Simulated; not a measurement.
A set of 12 reactions (β-hydride elimination), with CCSD(T)/CBS values in kJ/mol:

```tsv
reaction	ΔE
`C[NH][GeH]([F])[O]C` → `C[NH][GeH2][F]` + `C=O`	151.9
`C[CH2][AlH][Br]` → `[AlH2][Br]` + `C=C`	139.6
`C[O][In]([CH3])[O]C` → `C[O][InH][CH3]` + `C=O`	138.5
`C[O][Ga]([CH3])[SH]` → `[CH3][GaH][SH]` + `C=O`	168.6
`C[O][SbH][NH2]` → `[NH2][SbH2]` + `C=O`	137.8
`C[O][Al]([F])[SH]` → `[F][AlH][SH]` + `C=O`	239.4
`CN[SiH2]NC` → `CN[SiH3]` + `C=N`	188.7
`CC[Si](O)(O)OC` → `CO[SiH](O)O` + `C=C`	146.4
`C[O][Ge]([OH])([O]C)[O]C` → `C[O][GeH]([OH])[O]C` + `C=O`	146.9
`COB(F)OC` → `COBF` + `C=O`	229.9
`CO[SiH2]SC` → `CS[SiH3]` + `C=O`	210.6
`CC[O][GeH3]` → GeH₄ + `CC=O`	106.0
```

Computed with an electronic-structure code on PBE0-D4/def2-TZVP structures; ΔE is electronic, products minus reactants. CCSD(T)/CBS adds triple-zeta CCSD(T) − MP2 to the extrapolated MP2 energy (def2 sets, frozen cores). Small cases extrapolate CCSD(T) itself. DFT in def2-TZVPP. B3LYP here is the variant with VWN-RPA as its local correlation; programs differ in this. def2 core potentials past Kr. For Br, Ga, Ge, In, Sb outer-core shells are correlated without core-valence functions, which leaves a few kJ/mol of doubt a bond. Scalar relativity is left out up to krypton. One conformer a species, not always the lowest.

(1) Give the mean, mean absolute and largest difference (level minus CCSD(T)/CBS, kJ/mol) for: r2SCAN-D4, PBE0-D4, B3LYP-D4, ωB97X-V, ωB97M-V, r2SCAN, PBE0, B3LYP, SCS-MP2/def2-TZVPP, HF/def2-QZVPP, MP2/def2-QZVPP, SCS-MP2/def2-QZVPP, HF/CBS(def2), MP2/CBS(def2). (An estimate is asked.)

The largest T1 diagnostic in the set is 0.015, for `C[O][In]([CH3])[O]C` (customary mark 0.02).

CCSD(T)/CBS is a level of theory with its own doubt, and the functionals carry their triple-zeta basis error, so these figures describe this set and don't rank the functionals.

Answers

(1) The calculation gave: 
| level | mean | mean absolute | largest |
| --- | --- | --- | --- |
| r2SCAN-D4 | 4.6 | 5.9 | 12.3 |
| PBE0-D4 | 7.0 | 7.4 | 20.6 |
| B3LYP-D4 | -8.5 | 8.5 | -13.7 |
| ωB97X-V | 2.4 | 3.9 | 13.4 |
| ωB97M-V | -1.4 | 4.6 | -11.4 |
| r2SCAN | 2.1 | 4.1 | 9.3 |
| PBE0 | -0.7 | 5.7 | 11.6 |
| B3LYP | -22.1 | 22.1 | -26.6 |
| SCS-MP2/def2-TZVPP | -7.2 | 7.2 | -12.4 |
| HF/def2-QZVPP | -26.8 | 26.8 | -36.7 |
| MP2/def2-QZVPP | 8.0 | 8.0 | 11.8 |
| SCS-MP2/def2-QZVPP | -4.2 | 4.2 | -8.2 |
| HF/CBS(def2) | -26.8 | 26.8 | -36.3 |
| MP2/CBS(def2) | 10.3 | 10.3 | 14.7 |

Wall times of runs on species here (4 to 18 atoms): PBE0-D4/def2-TZVPP single point (28 runs), 0.35 to 18 s each on 2 to 5 threads, plus one NVIDIA H100 GPU for 7 of the runs; B97M-V/def2-TZVPP single point (23 runs), 1.1 to 16 s each on 2 to 5 threads, plus one NVIDIA H100 GPU for 5 of the runs; CCSD(T)/def2-QZVPP single point (8 runs), 6.5 s to 5.4 min each on 2 threads, plus one NVIDIA H100 GPU for 4 of the runs; PBE0-D4/def2-TZVP vibrational analysis (21 runs), 4 s to 5.5 min each on 2 to 4 threads, plus one NVIDIA H100 GPU for 3 of the runs. They ran on various AMD EPYC, Arm Neoverse and Intel Xeon processors (where recorded). Some hosts and some GPUs were shared with other jobs. The program was a development build.
